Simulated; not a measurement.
Reactions of CHBF$_{4}$O, SMILES `FBOC(F)(F)F`.

Calculated with an electronic-structure code (gas phase, PBE0-D4/def2-TZVP geometries, no zero-point term in ΔE). CCSD(T)/CBS adds triple-zeta CCSD(T) − MP2 to the extrapolated MP2 energy (def2 sets, frozen cores). This one scheme is used for every species, atoms too. Functionals use def2-TZVPP. B3LYP here is the variant with VWN-RPA as its local correlation; programs differ in this. No spin–orbit coupling; open shells (•) take unrestricted orbitals. Spin–orbit coupling would lower the free atoms: a little for B, C, F, O. Elements past krypton have def2 core potentials. Bonds to Ge, Se, Sn are less sure, by a few kJ/mol each and by 10 to 20 or more in all where they break to atoms, as the def2 sets lack core-valence functions. Scalar relativity is left out up to krypton. Each species was taken in one conformer, which may not be the lowest.

```csv
reaction,CCSD(T)/CBS(def2) (kcal/mol)
`FBOC(F)(F)F` + HCl → `FC(F)(F)OBCl` + H–F,13.5
`FBOC(F)(F)F` → B• + C• + 4 F• + H• + O•,?
`FBOC(F)(F)F` + SiH₄ → `FC(F)(F)[SiH3]` + `OBF`,-3.6
`FBOC(F)(F)F` + `[OH][GeH3]` → `FB[O][GeH3]` + `OC(F)(F)F`,-6.7
`FBOC(F)(F)F` + `OBCl` → `FC(F)(F)OBCl` + `OBF`,1.1
`FBOC(F)(F)F` + `CF` → `FBCF` + `OC(F)(F)F`,31.6
`FBOC(F)(F)F` + `CC[SeH]` → `CC[Se]BF` + `OC(F)(F)F`,?
`FBOC(F)(F)F` + `B[SiH2]O` → `B[SiH2]OBF` + `OC(F)(F)F`,?
`FBOC(F)(F)F` + CH₃NH₂ → `CNBF` + `OC(F)(F)F`,-3.2
`FBOC(F)(F)F` + `N[CH2][SnH3]` → `FBN[CH2][SnH3]` + `OC(F)(F)F`,-3.5
```

Q: Fill in the missing values. (Estimate.)

A: Computed: `FBOC(F)(F)F` → B• + C• + 4 F• + H• + O•: +830.9 kcal/mol; `FBOC(F)(F)F` + `CC[SeH]` → `CC[Se]BF` + `OC(F)(F)F`: +11.8 kcal/mol; `FBOC(F)(F)F` + `B[SiH2]O` → `B[SiH2]OBF` + `OC(F)(F)F`: -5.9 kcal/mol.

Largest T1 diagnostic: 0.014, for B•.

Wall times of runs on species here (2 to 12 atoms): PBE0-D4/def2-TZVPP single point (21 runs), 0.15 to 6.5 s each; PBE0-D4/def2-TZVP vibrational analysis (19 runs), 1.2 s to 3.5 min each. They ran on 2 to 4 threads of various AMD EPYC, Arm Neoverse and Intel Xeon processors (where recorded). Some hosts were shared, and the program was a development build.
